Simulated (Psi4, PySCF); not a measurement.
PySCF was given this input:
```python
from pyscf import gto, scf, dft

mol = gto.Mole()
mol.atom = '''
    Ga    1.433257   -0.049141   -0.012427
    Ga   -1.433306    0.049058    0.004694
    N     0.048927    1.428563   -0.001842
    H     0.065426    2.051404   -0.811816
    H     0.074824    2.042069    0.815184
    H     2.195824   -0.060525    1.328230
    H     2.146227   -0.088494   -1.379180
    N    -0.048752   -1.428266    0.029461
    H    -0.075434   -2.068357   -0.766675
    H    -0.064204   -2.024080    0.859737
    H    -2.178815    0.089336    1.354358
    H    -2.163554    0.059145   -1.353439
'''
mol.basis = '6-31g*'
mol.charge = 0
mol.spin = 0
mol.verbose = 3
mol.build()

mf = dft.RKS(mol)
mf.xc = 'revpbe'
mf.grids.atom_grid = (99, 590)
mf.grids.prune = None
mf.kernel()
```

Question: Give the equivalent Psi4 input.

Answer: Several could match; the one computed here: 
```
memory 2 GB

molecule mol {
0 1
  Ga    1.433257   -0.049141   -0.012427
  Ga   -1.433306    0.049058    0.004694
  N     0.048927    1.428563   -0.001842
  H     0.065426    2.051404   -0.811816
  H     0.074824    2.042069    0.815184
  H     2.195824   -0.060525    1.328230
  H     2.146227   -0.088494   -1.379180
  N    -0.048752   -1.428266    0.029461
  H    -0.075434   -2.068357   -0.766675
  H    -0.064204   -2.024080    0.859737
  H    -2.178815    0.089336    1.354358
  H    -2.163554    0.059145   -1.353439
}

set basis 6-31g*
set reference rks
set scf_type pk
set puream true
set d_convergence 1e-8
set dft_radial_points 99
set dft_spherical_points 590

energy('revpbe')
print_variables()
```

Both were run: PySCF gave -3963.204388 Eh and Psi4 -3963.204384 Eh, 0.003 mEh apart.
